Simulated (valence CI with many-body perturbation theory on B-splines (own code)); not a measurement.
# Which ion has this spectrum?

A relativistic CI+MBPT calculation for an atom or ion with 6 electrons gives these levels (Ry):

```csv
J,Parity,E,g
0,even,0.0,
1,even,495.4,1.44
2,even,496.4,1.09
2,odd,533.8,1.43
1,odd,544.2,1.10
2,even,997.5,1.26
0,even,1005.1,
2,odd,1027.0,1.51
3,odd,1030.2,1.25
0,odd,1039.4,
1,odd,1041.9,1.28
2,odd,1042.0,1.00
1,odd,1042.5,1.23
2,even,1082.7,1.26
```

The energies are calculated, and their last digits are not significant.

Q: Which is it?
A. Lr97+
B. Rf98+
C. Md95+
D. No96+

A: D. No96+, ground level (2s^2 2p1/2^2) J=0.

The calculation behind this took 3 min of wall time on one thread of Arm Neoverse V1. The host was shared with other jobs, which can slow a run.
